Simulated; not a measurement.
Input (PBE0/def2-TZVP):

Input:
```yaml
crystal:
  periodic: [false, false, false]
  atoms:
    - {symbol: N, position_ang: [-0.00000000, 0.00000000, -0.00000000]}
    - {symbol: H, position_ang: [1.02518092, -0.02305353, -0.01265764]}
    - {symbol: H, position_ang: [-0.49240386, 0.89923605, 0.02450653]}
    - {symbol: H, position_ang: [-0.53277706, -0.87618252, -0.01184889]}
basis:
  gaussian:
    orbitals: def2-TZVP
hamiltonian:
  xc: {name: PBE0}
total_charge: 1
magnetization: {spin_polarized: true, initial_magnetization: 1}
relax: {f_tol: 0.003, max_steps: 100}
```

Output:

```
Functional definition: PBE0
integrals: 0.00 GiB planned
287 factors; their error is unknown
mean field: 0.10 GiB planned
mean field evaluation 1: about -1520.9341 eV, gradient 4.4e1 eV
mean field evaluation 2: about -1521.2729 eV, gradient 4.0e1 eV
mean field evaluation 4: about -1527.7939 eV, gradient 1.5e-1 eV
mean field evaluation 8: about -1527.7890 eV, gradient 2.0e-1 eV
mean field -1527.78908828 eV, -56.1452134215 hartree, gradient 3.8e-5 eV, S^2 0.754368; 0 other end points of the search recorded, 0 dependent functions left out
the calculation of the forces begins
reference -1527.78910095 eV, -56.1452138872 hartree; 5, 4 occupied and 44, 45 virtual orbitals, 287 factors
relax step   1: F+E_penalty+E_count = -1527.78908828 eV  Δ(F+E_penalty+E_count) = +0.000e0 eV  max|allowed force component| = 5.850e-2 eV/Å  Δτ_max = 0.0000 Å  (24 SCF iters, accepted)
these checks for a lower state are left out or cut short: starts, cluster_reference, orbital_swaps, neighbouring_geometries, increment
integrals: 0.00 GiB planned
287 factors; their error is unknown
mean field: 0.10 GiB planned
mean field evaluation 16: about -1527.7941 eV, gradient 2.2e-1 eV
mean field -1527.78920268 eV, -56.1452176256 hartree, gradient 3.8e-6 eV, S^2 0.754357; 0 other end points of the search recorded, 0 dependent functions left out
the calculation of the forces begins
reference -1527.78921534 eV, -56.1452180910 hartree; 5, 4 occupied and 44, 45 virtual orbitals, 287 factors
relax step   2: F+E_penalty+E_count = -1527.78920268 eV  Δ(F+E_penalty+E_count) = -1.144e-4 eV  max|allowed force component| = 1.534e-2 eV/Å  Δτ_max = 0.0010 Å  (28 SCF iters, accepted)
these checks for a lower state are left out or cut short: starts, cluster_reference, orbital_swaps, neighbouring_geometries, increment
integrals: 0.00 GiB planned
287 factors; their error is unknown
mean field: 0.10 GiB planned
mean field -1527.78921109 eV, -56.1452179347 hartree, gradient 3.8e-6 eV, S^2 0.754352; 0 other end points of the search recorded, 0 dependent functions left out
the calculation of the forces begins
reference -1527.78922374 eV, -56.1452183998 hartree; 5, 4 occupied and 44, 45 virtual orbitals, 287 factors
relax step   3: F+E_penalty+E_count = -1527.78921109 eV  Δ(F+E_penalty+E_count) = -8.409e-6 eV  max|allowed force component| = 4.471e-5 eV/Å  Δτ_max = 0.0004 Å  (28 SCF iters, accepted)
integrals: 0.00 GiB planned
287 factors; their error is unknown
mean field: 0.10 GiB planned
mean field evaluation 32: about -1527.7942 eV, gradient 2.0e-1 eV
mean field -1527.78921108 eV, -56.1452179346 hartree, gradient 3.4e-5 eV, S^2 0.754352; 1 other end points of the search recorded, 0 dependent functions left out
the calculation of the forces begins
reference -1527.78922374 eV, -56.1452183998 hartree; 5, 4 occupied and 44, 45 virtual orbitals, 287 factors
Total energy: -1527.78922374 eV, -56.1452183998 hartree
Atom 0 at     0.000000    -0.000000    -0.000000 Å, force    -0.000000     0.000000     0.000000 eV/Å
Atom 1 at     1.023783    -0.023022    -0.012640 Å, force     0.000044    -0.000001    -0.000001 eV/Å
Atom 2 at    -0.491733     0.898010     0.024473 Å, force    -0.000021     0.000039     0.000001 eV/Å
Atom 3 at    -0.532051    -0.874988    -0.011833 Å, force    -0.000023    -0.000038    -0.000001 eV/Å
Dipole moment:    -0.000000     0.000000     0.000000 e Å
```
